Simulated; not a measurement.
Ionisation ladder of lawrencium, from Lr88+ to Lr102+. Each ion is in the ground configuration listed by NIST, and IE = E(next ion) - E(this ion), with E = 0 for the bare nucleus. All-electron calculation, scalar-relativistic Kohn-Sham, r2SCAN, spin-polarised, spherical densities, finite nucleus; open shells are filled with parallel spins first (spin-orbit coupling, left out, can overturn this in heavy ions); meta-GGA in the generalised Kohn-Sham scheme; Fermi nuclear charge, rms radius 5.95 fm (estimated from 0.836 A^(1/3) + 0.57 fm). Program: a radial shooting solver on a logarithmic mesh with Libxc functionals.

Lr88+: configuration [Ne] 3s2 3p3; E (hartree) -26391.5168; IE, Delta-SCF (eV) 13778.6; -e(HOMO) (eV) 13696.7; HOMO 3p up; IE, NIST (eV) 13300; kind theory; error (eV) +478.6
Lr89+: configuration [Ne] 3s2 3p2; E (hartree) -25885.1610; IE, Delta-SCF (eV) 13959.9; -e(HOMO) (eV) 13878.3; HOMO 3p up; IE, NIST (eV) 15300; kind theory; error (eV) -1340.1
Lr90+: configuration [Ne] 3s2 3p1; E (hartree) -25372.1446; IE, Delta-SCF (eV) 14136.2; -e(HOMO) (eV) 14057.5; HOMO 3p up; IE, NIST (eV) 15600; kind theory; error (eV) -1463.8
Lr91+: configuration [Ne] 3s2; E (hartree) -24852.6500; IE, Delta-SCF (eV) 16091.6; -e(HOMO) (eV) 16026.5; HOMO 3s; IE, NIST (eV) 16000; kind theory; error (eV) +91.6
Lr92+: configuration [Ne] 3s1; E (hartree) -24261.2940; IE, Delta-SCF (eV) 16303.4; -e(HOMO) (eV) 16237.0; HOMO 3s up; IE, NIST (eV) 16200; kind theory; error (eV) +103.4
Lr93+: configuration [Ne]; E (hartree) -23662.1561; IE, Delta-SCF (eV) 34077; -e(HOMO) (eV) 33855; HOMO 2p; IE, NIST (eV) 32400; kind theory; error (eV) +1677.4
Lr94+: configuration [He] 2s2 2p5; E (hartree) -22409.8360; IE, Delta-SCF (eV) 34560; -e(HOMO) (eV) 34340; HOMO 2p down; IE, NIST (eV) 32900; kind theory; error (eV) +1660.1
Lr95+: configuration [He] 2s2 2p4; E (hartree) -21139.7764; IE, Delta-SCF (eV) 35029; -e(HOMO) (eV) 34817; HOMO 2p down; IE, NIST (eV) 33400; kind theory; error (eV) +1628.7
Lr96+: configuration [He] 2s2 2p3; E (hartree) -19852.4942; IE, Delta-SCF (eV) 35719; -e(HOMO) (eV) 35486; HOMO 2p up; IE, NIST (eV) 33900; kind theory; error (eV) +1818.8
Lr97+: configuration [He] 2s2 2p2; E (hartree) -18539.8516; IE, Delta-SCF (eV) 36213; -e(HOMO) (eV) 35983; HOMO 2p up; IE, NIST (eV) 41600; kind theory; error (eV) -5387.5
Lr98+: configuration [He] 2s2 2p1; E (hartree) -17209.0652; IE, Delta-SCF (eV) 36692; -e(HOMO) (eV) 36470; HOMO 2p up; IE, NIST (eV) 42300; kind theory; error (eV) -5608.1
Lr99+: configuration [He] 2s2; E (hartree) -15860.6639; IE, Delta-SCF (eV) 43313; -e(HOMO) (eV) 43144; HOMO 2s; IE, NIST (eV) 43200; kind theory; error (eV) +113.2
Lr100+: configuration [He] 2s1; E (hartree) -14268.9323; IE, Delta-SCF (eV) 43859; -e(HOMO) (eV) 43682; HOMO 2s up; IE, NIST (eV) 43759; kind theory; error (eV) +99.9
Lr101+: configuration [He]; E (hartree) -12657.1482; IE, Delta-SCF (eV) 171046; -e(HOMO) (eV) 170288; HOMO 1s; IE, NIST (eV) 170116; kind theory; error (eV) +929.8
Lr102+: configuration 1s1; E (hartree) -6371.3292; IE, Delta-SCF (eV) 173373; -e(HOMO) (eV) 172608; HOMO 1s up; IE, NIST (eV) 172928; kind theory; error (eV) +444.7

Reference values: NIST Atomic Spectra Database (exp. = measured, semi-emp. = semi-empirical, theory = theoretical value adopted there). The ionisation energy per charge of the ion left behind rises most, in proportion, at Lr101+ ([He]), from 434.25 to 1676.9 eV. Open shells are spherical and high-spin; term and fine-structure splittings are not resolved. Spin-orbit splitting is averaged out at the scalar-relativistic level.

Time and hardware: 15 timed runs behind this took 0.02 to 0.09 s of wall time each (median 0.06 s), on one thread (processor not recorded).
